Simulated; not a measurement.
`BN([SiH3])[SiH2][SiH3]` → `BN([SiH3])[SiH3]` + `[SiH2]` at 298.15 K and 1 bar (silylene loss).

Calculated with an electronic-structure code (gas phase, PBE0-D4/def2-TZVP geometries, no zero-point term in ΔE). CBS: MP2 limit from def2 TZ/QZ plus the TZ coupled-cluster correction, frozen cores. This one scheme is used for every species. Each species was taken in one conformer, which may not be the lowest.

| species | CCSD(T)/CBS energy (Eh) | H − E (kJ/mol) | S (J/(mol·K)) |
| --- | --- | --- | --- |
| `BN([SiH3])[SiH2][SiH3]` | -952.80471 | 279.0 | 410.8 |
| `BN([SiH3])[SiH3]` | -662.52490 | 227.7 | 348.7 |
| `[SiH2]` | -290.19011 | 40.6 | 207.5 |

H − E and S are ideal-gas, rigid-rotor, harmonic terms from PBE0-D4/def2-TZVP, for one conformer and one mirror image of each species. 1 Eh = 2625.50 kJ/mol, R = 8.31446 J/(mol·K).

Task: By hand: ΔE, ΔH, ΔS and ΔG.

Result: ΔE = (-662.52490) + (-290.19011) − (-952.80471) = 0.08970 Eh = 235.5 kJ/mol. Δ(H − E) = 227.7 + 40.6 − 279.0 = -10.7, so ΔH = 224.8 kJ/mol. ΔS = 348.7 + 207.5 − 410.8 = 145.4 J/(mol·K). ΔG = 224.8 − 298.15 × (145.4)/1000 = 181.4 kJ/mol.

Task: By hand: the equilibrium constant, and the temperature at which ΔG would vanish if ΔH and ΔS stayed fixed.

Result: log₁₀ K = −ΔG/(RT ln 10) = -31.8. ΔG = 0 at ΔH/ΔS = 1546 K.

The number of gas molecules changes by +1, which sets the sign of ΔS. A doubt of 5 kJ/mol in ΔE shifts log₁₀ K by 0.9 here. Other conformers and mirror images would add mixing entropy, several J/(mol·K) or more a flexible species. Modes under 60 cm⁻¹, often nearly free rotors, make the harmonic entropy too high. These are equilibria of isolated gas molecules and say nothing of rates. Largest T1 diagnostic: 0.014 (customary marks: 0.02 for closed shells, 0.045 for open ones).

Wall times of runs on species here (3 to 15 atoms): PBE0-D4/def2-TZVP relaxation (3 runs), 1.3 s to 1.9 min each; PBE0-D4/def2-TZVP vibrational analysis (3 runs), 0.9 s to 5.3 min each. They ran on 2 to 4 threads of Arm Neoverse N1 or Arm Neoverse V1 (where recorded). Some hosts were shared with other jobs. The program was a development build.
